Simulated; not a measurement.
Reactions of CH₈AlBGe (`B[CH2][AlH][GeH3]`).

Computed with an electronic-structure code on PBE0-D4/def2-TZVP structures; ΔE is electronic, products minus reactants. CCSD(T)/CBS is the MP2 limit (def2-TZVPP, def2-QZVPP) plus CCSD(T) − MP2 in def2-TZVPP, frozen cores. This one scheme is used for every species, atoms too. Functionals use def2-TZVPP. Open shells (•) are unrestricted, without spin–orbit coupling. Spin–orbit coupling would lower the free atoms: a little for Al, B, C; clearly for Ge. def2 core potentials past Kr. For Ge, Sn outer-core shells are correlated without core-valence functions, so the limit isn't a true one: a few kJ/mol of doubt a bond, and 10 to 20 or more in all where bonds break to atoms. Scalar relativity is left out up to krypton. One conformer a species, not always the lowest.

```
                                                                          reaction  PBE0-D4 (kcal/mol)  r2SCAN-D4 (kcal/mol)  ωB97M-V (kcal/mol)
                            `B[CH2][AlH][GeH3]` + CH₃SH → `C[S][AlH][GeH3]` + `BC`               -19.3                 -19.5               -18.7
                       `B[CH2][AlH][GeH3]` + `COCO` → `[CH3][AlH][GeH3]` + `BCOCO`                 9.6                   9.5                 8.9
                    `B[CH2][AlH][GeH3]` + `CBC` → `C[B](C)[GeH3]` + `B[CH2][AlH2]`                 9.5                   9.3                 8.7
                                  `B[CH2][AlH][GeH3]` → Al• + B• + C• + Ge• + 8 H•               885.6                 894.7               889.1
                              `B[CH2][AlH][GeH3]` + HCl → `[Cl][AlH][GeH3]` + `BC`               -30.6                 -31.6               -31.5
  `B[CH2][AlH][GeH3]` + `[SiH3][SiH2]S` → `[SiH3][SiH2][S][GeH3]` + `B[CH2][AlH2]`                -3.9                  -4.1                -5.3
                               `B[CH2][AlH][GeH3]` + H–F → `[F][AlH][GeH3]` + `BC`               -33.6                 -36.3               -36.4
   `B[CH2][AlH][GeH3]` + `C[S][GeH2][Cl]` → `C[S][AlH][GeH3]` + `B[CH2][GeH2][Cl]`                -7.9                  -7.9                -8.0
               `B[CH2][AlH][GeH3]` + `N=C(F)S` → `B/N=C(/F)S` + `[CH3][AlH][GeH3]`               -18.0                 -18.3               -17.5
`B[CH2][AlH][GeH3]` + `[OH][SnH2][F]` → `[BH2][SnH]([OH])[F]` + `[CH3][AlH][GeH3]`                12.3                  12.9                12.4
```

Q: Give the CCSD(T)/CBS values in the same order. (Best estimate.)

A: The calculation gave: -19.4, 9.6, 8.6, 889.4, -31.4, -4.8, -35.5, -9.4, -16.5, 10.9 kcal/mol.

Largest T1 diagnostic: 0.018, for Al•.

Wall times of runs on species here (2 to 13 atoms): PBE0-D4/def2-TZVPP single point (22 runs), 0.15 to 5.5 s each on 2 to 4 threads; B97M-V/def2-TZVPP single point (17 runs), 0.45 to 16 s each on 2 to 4 threads; CCSD(T)/def2-QZVPP single point (5 runs), 0.75 to 31 s each on 2 to 4 threads, plus one NVIDIA H100 GPU for 2 of the runs; MP2/def2-QZVPP single point (17 runs), 7 to 35 s each on 2 to 4 threads; PBE0-D4/def2-TZVP relaxation (22 runs), 0.65 s to 2.6 min each on 2 to 4 threads; PBE0-D4/def2-TZVP vibrational analysis (17 runs), 1.2 s to 11 min each on 2 to 4 threads. They ran on various AMD EPYC, Arm Neoverse and Intel Xeon processors (where recorded). Some hosts and some GPUs were shared, so the times are rough. The program was a development build.
